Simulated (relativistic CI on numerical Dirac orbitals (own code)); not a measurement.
Inner-shell lines of Sr24+

Computed by Dirac-Coulomb-Breit CI, separate exchange-only KLI orbitals for each configuration, model QED, unscaled Slater integrals (own radial code, finite nucleus).

Configurations in the expansion (outside the closed core 1s2 2p6): 2s2 3s2 3p2, 2s 3s2 3p3, 2s 3s2 3p2 4p, 2s 3s 3p3 4p, 2s2 3s 3p3, 2s 3s 3p4. Levels of other configurations are missing.

The table holds the strongest lines. The upper levels have an inner-shell vacancy. Auger decay, open to those above the ionisation limit, is not computed, and radiative decays to configurations outside the model are missing too. Absolute energies can be off by a few tenths of a per cent, so close lines can change order. LS names give the leading component, which can be well under half, for lower levels too. Brackets number the levels in order of energy.

| E (eV) | Upper | Lower | A (s⁻¹) | gA (s⁻¹) |
| --- | --- | --- | --- | --- |
| 2135.77 | 2s 3s2 3p3 3S°_1 [17] | 2s2 3s2 3p2 3P_2 [3] | 2.20e+13 | 6.59e+13 |
| 2135.96 | 2s 3s 3p4 1D_2 [35] | 2s2 3s 3p3 1D°_2 [14] | 1.98e+13 | 9.88e+13 |
| 2137.23 | 2s 3s2 3p3 1D°_2 [21] | 2s2 3s2 3p2 1D_2 [4] | 1.54e+13 | 7.72e+13 |
| 2139.53 | 2s 3s 3p4 3P_2 [29] | 2s2 3s 3p3 3D°_3 [9] | 2.43e+13 | 1.22e+14 |
| 2142.11 | 2s 3s 3p4 3D_3 [34] | 2s2 3s 3p3 3P°_2 [12] | 1.17e+13 | 8.17e+13 |
| 2144.40 | 2s 3s 3p4 3P_2 [29] | 2s2 3s 3p3 3D°_2 [8] | 2.20e+13 | 1.10e+14 |
| 2148.67 | 2s 3s2 3p3 3D°_2 [18] | 2s2 3s2 3p2 3P_1 [2] | 1.36e+13 | 6.82e+13 |
| 2149.17 | 2s 3s2 3p3 3D°_3 [20] | 2s2 3s2 3p2 3P_2 [3] | 1.12e+13 | 7.85e+13 |
| 2149.74 | 2s 3s 3p4 3P_1 [30] | 2s2 3s 3p3 3D°_1 [7] | 4.01e+13 | 1.20e+14 |
| 2150.35 | 2s 3s 3p4 5P_3 [26] | 2s2 3s 3p3 5S°_2 [6] | 1.85e+13 | 1.30e+14 |
| 2150.82 | 2s 3s2 3p3 3D°_1 [19] | 2s2 3s2 3p2 3P_1 [2] | 2.75e+13 | 8.24e+13 |
| 2151.03 | 2s 3s2 3p3 3S°_1 [17] | 2s2 3s2 3p2 3P_0 [1] | 2.52e+13 | 7.55e+13 |
| 2152.00 | 2s 3s2 3p3 1D°_2 [21] | 2s2 3s2 3p2 3P_2 [3] | 3.07e+13 | 1.53e+14 |
| 2152.94 | 2s 3s 3p4 3S_1 [36] | 2s2 3s 3p3 3P°_2 [12] | 2.50e+13 | 7.50e+13 |
| 2153.50 | 2s 3s2 3p3 3P°_2 [24] | 2s2 3s2 3p2 1D_2 [4] | 2.40e+13 | 1.20e+14 |
| 2154.58 | 2s 3s 3p4 3D_3 [34] | 2s2 3s 3p3 3D°_3 [9] | 2.50e+13 | 1.75e+14 |
| 2155.76 | 2s 3s2 3p3 1P°_1 [25] | 2s2 3s2 3p2 1D_2 [4] | 3.16e+13 | 9.49e+13 |
| 2157.36 | 2s 3s 3p4 5P_2 [27] | 2s2 3s 3p3 5S°_2 [6] | 2.08e+13 | 1.04e+14 |
| 2157.77 | 2s 3s 3p4 3D_2 [32] | 2s2 3s 3p3 3D°_2 [8] | 1.50e+13 | 7.50e+13 |
| 2704.78 | 2s 3s2 3p2 4p 3D°_3 [60] | 2s2 3s2 3p2 3P_2 [3] | 1.13e+13 | 7.90e+13 |

Run time: the run behind this took 0.32 s (wall time) on one thread (processor not recorded).
